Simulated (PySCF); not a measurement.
Field gradients from PBE0/pcSseg-1 densities (PySCF, non-relativistic) at GFN2-xTB geometries, isolated species, one conformer each; χzz is the principal value of largest magnitude, with Q(14N) = 0.02044 b. GFN2-xTB bond lengths can be off by several hundredths of an ångström, more for odd bonds, and the gradients follow them. The basis is small and wasn't made for field gradients, so the couplings can be 20 % off.

(1) Rank these 14N sites by the size of the quadrupole coupling, smallest first.
A. The silicon-bound nitrogen of `O[Si@H]1NCC[SiH2]1`
B. N1 (cyano nitrogen) in `[N:1]#[C:2][Si@H:3]1[NH:4][CH2:5][CH2:6][NH:7][SiH2:8]1`
C. N4 (pyrrole-type nitrogen) in `[CH3:1][CH2:2][CH2:3][n:4]1[n:5][c:6]([SiH3:7])[cH:8][c:9]1[CH3:10]`
D. N5 (silicon-bound nitrogen) in `[CH:1]#[C:2][C@@H:3]1[CH2:4][NH:5][SiH2:6][N:7]1[CH2:8][CH2:9][CH3:10]`
E. The C=N nitrogen of `C/N=C\[SiH2]O[SiH3]`
F. N4 (silicon-bound nitrogen) in `[N:1]#[C:2][Si:3]([NH2:4])([NH2:5])[SiH:6]1[CH2:7][CH2:8]1`

## Answers

(1) C (3.343 MHz), F (4.357 MHz), A (4.577 MHz), D (5.080 MHz), B (5.512 MHz), E (5.841 MHz).

All sites together:

```
nucleus                                                                                                   site  Vzz (au)     η  χzz (MHz)
    14N  N5 (silicon-bound nitrogen) in [CH:1]#[C:2][C@@H:3]1[CH2:4][NH:5][SiH2:6][N:7]1[CH2:8][CH2:9][CH3:10]    -1.058  0.41     -5.080
    14N                                                       the silicon-bound nitrogen of O[Si@H]1NCC[SiH2]1    -0.953  0.42     -4.577
    14N                         N1 (cyano nitrogen) in [N:1]#[C:2][Si@H:3]1[NH:4][CH2:5][CH2:6][NH:7][SiH2:8]1    -1.148  0.06     -5.512
    14N              N4 (silicon-bound nitrogen) in [N:1]#[C:2][Si:3]([NH2:4])([NH2:5])[SiH:6]1[CH2:7][CH2:8]1    -0.907  0.27     -4.357
    14N                                                                the C=N nitrogen of C/N=C\[SiH2]O[SiH3]    -1.216  0.48     -5.841
    14N      N4 (pyrrole-type nitrogen) in [CH3:1][CH2:2][CH2:3][n:4]1[n:5][c:6]([SiH3:7])[cH:8][c:9]1[CH3:10]    -0.696  0.36     -3.343
```

Cost: 6 timed runs behind this (PBE0/pcSseg-1 NMR shielding; inputs of 15 to 24 atoms) took 21 to 83 s of wall time each (median 57 s), on one thread of various Arm Neoverse and Intel Xeon processors (where recorded). Some hosts were shared with other jobs.
